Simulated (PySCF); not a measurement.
Al(OH)3(NH3) (AlH6NO3), SMILES N.[OH][Al]([OH])[OH] (of its parts, which are bonded in the computed structure), neutral, multiplicity 1.

Coordinates come from a B3LYP-D3(BJ)/def2-SVP optimisation. The structure was generated by enumeration; whether it is a known compound was not checked. Other conformers were not sampled.

The numbers are results of r2SCAN/def2-TZVP (PySCF), not measurements.

Isolated molecule, no solvent.

- total energy: -526.65656 hartree
- point group: C3
- highest occupied level: -6.38 eV
- lowest empty level: -0.01 eV
- orbital gap: 6.37 eV
- dipole moment: 2.91 D
- quadrupole, principal values (traceless, Buckingham form, about the centre of nuclear charge): -7.85, -7.85, 15.69 D·Å
- mean static polarisability: 43.1 bohr³ (6.39 Å³)
- polarisability, principal values: 42.9, 42.9, 43.6 bohr³
